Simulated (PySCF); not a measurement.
The aim was a calculation of boric acid (H$_{3}$BO$_{3}$), singlet, at a GFN2-xTB geometry (a planar C$_{s}$ conformer, not the lowest C$_{3h}$ form) with PySCF with MP2/6-31G.

Input for PySCF:
```python
from pyscf import gto, scf, mp

mol = gto.M(
    atom='''
O 
B  1 1.349715
O  2 1.372252 1 118.263643
O  2 1.357240 1 117.581050 3 -179.999999
H  1 0.956606 2 113.215407 4 -180.000000
H  3 0.955520 2 117.439961 1 180.000000
H  4 0.955626 2 116.801725 1 180.000000
''',
    basis='6-31g',
    charge=0,
    spin=0,
    verbose=4,
)

mf = scf.RHF(mol)
mf.kernel()

pt = mp.MP2(mf, frozen=8)
pt.kernel()
print('E(MP2) = %.10f' % pt.e_tot)
mf.analyze()
```

What the program printed (banner, timings and long lists left out):

```
PySCF version 2.14.0

[INPUT] verbose = 4
[INPUT] num. atoms = 7
[INPUT] num. electrons = 32
[INPUT] charge = 0
[INPUT] spin (= nelec alpha-beta = 2S) = 0
[INPUT] symmetry False subgroup None
[INPUT] Mole.unit = angstrom
[INPUT] Symbol           X                Y                Z      unit          X                Y                Z       unit  Magmom
[...]
nuclear repulsion = 116.750389767865
number of shells = 26
number of NR pGTOs = 100
number of NR cGTOs = 42
basis = 6-31g
ecp = {}

******** <class 'pyscf.scf.hf.RHF'> ********
method = RHF
initial guess = minao
damping factor = 0
level_shift factor = 0
DIIS = <class 'pyscf.scf.diis.CDIIS'>
diis_start_cycle = 1
diis_space = 8
diis_damp = 0
SCF conv_tol = 1e-09
SCF conv_tol_grad = None
SCF max_cycles = 50
direct_scf = True
direct_scf_tol = 1e-13
Set gradient conv threshold to 3.16228e-05
Initial guess from minao.
init E= -251.706222022526
[...]
cycle= 1 E= -250.959850589254  delta_E= 0.746  |g|= 0.685  |ddm|= 2.37
[...]
cycle= 2 E= -251.044316687928  delta_E= -0.0845  |g|= 0.35  |ddm|= 0.732
[...]
cycle= 3 E= -251.066386607328  delta_E= -0.0221  |g|= 0.042  |ddm|= 0.241
[...]
cycle= 4 E= -251.066945759354  delta_E= -0.000559  |g|= 0.00545  |ddm|= 0.0565
[...]
cycle= 5 E= -251.066957210753  delta_E= -1.15e-05  |g|= 0.00264  |ddm|= 0.0104
[...]
cycle= 6 E= -251.066959014737  delta_E= -1.8e-06  |g|= 0.000583  |ddm|= 0.00287
[...]
cycle= 7 E= -251.066959170586  delta_E= -1.56e-07  |g|= 0.000108  |ddm|= 0.00106
[...]
cycle= 8 E= -251.066959177307  delta_E= -6.72e-09  |g|= 2.56e-05  |ddm|= 0.000217
[...]
cycle= 9 E= -251.066959177606  delta_E= -2.98e-10  |g|= 1.17e-05  |ddm|= 4.39e-05
[...]
Extra cycle  E= -251.066959177644  delta_E= -3.83e-11  |g|= 6.81e-06  |ddm|= 1.52e-05
converged SCF energy = -251.066959177644

******** <class 'pyscf.mp.mp2.RMP2'> ********
nocc = 8, nmo = 34
frozen orbitals 8
E(RMP2) = -251.296721450037  E_corr = -0.229762272393424
E(SCS-RMP2) = -251.289178518701  E_corr = -0.222219341056656
E_corr(same-spin) = -0.0617254451716768
E_corr(oppo-spin) = -0.168036827221747
E(MP2) = -251.2967214500
**** SCF Summaries ****
Total Energy =                        -251.066959177643866
Nuclear Repulsion Energy =             116.750389767864917
One-electron Energy =                 -577.255930537255381
Two-electron Energy =                  209.438581591746555
Two-electron Coulomb Energy =          239.269511964396486
DFT Exchange-Correlation Energy =      -29.830930372649931
HOMO-LUMO gap [eV] =                    18.158059913526870
**** MO energy ****
[...]
 ** Mulliken pop on meta-lowdin orthogonal AOs  **
 ** Mulliken pop  **
 ** Mulliken atomic charges  **
charge of    0O =     -0.53593
charge of    1B =      0.62898
charge of    2O =     -0.56826
charge of    3O =     -0.53681
charge of    4H =      0.34550
charge of    5H =      0.33600
charge of    6H =      0.33051
Dipole moment(X, Y, Z, Debye):  3.56171, -0.00000,  1.96626
```

**Question.** What went wrong, and how is it mended?

**Answer.** frozen counts orbitals, but it was given the number of core electrons (8), so four valence orbitals were frozen along with the four 1s cores. The run ends without an error, but with the wrong result: -251.29672 Eh against -251.48299 Eh for the correct input (116.9 kcal/mol). Signs: MP2 correlation energy -0.2298 Eh in place of -0.4160 Eh. Mend: give the number of core orbitals, or none as in the mended run.
```diff
-pt = mp.MP2(mf, frozen=8)
+pt = mp.MP2(mf)
 pt.kernel()
```
